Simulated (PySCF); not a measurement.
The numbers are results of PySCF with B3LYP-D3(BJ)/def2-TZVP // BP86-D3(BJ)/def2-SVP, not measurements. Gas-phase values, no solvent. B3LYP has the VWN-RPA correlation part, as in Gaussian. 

Reference species: [Mo(F)6] (neutral, multiplicity 1).

| Quantity | Result |
|---|---|
| coordination number | 6 |
| LUMO | -6.24 eV |
| mean distance from the central atom to its bonded neighbours | 1.843 Å |

Changed species: [Mo(CH3)6] (6 of 6 F replaced by CH3; the reference has 0 of 6 F replaced by CH3).

Question: What does the change do to the coordination number, LUMO and mean distance from the central atom to its bonded neighbours?

Answer: the coordination number stays essentially unchanged; the LUMO rises by 3.87 eV, to -2.37 eV; the mean distance from the central atom to its bonded neighbours increases by 0.316 Å, to 2.159 Å.
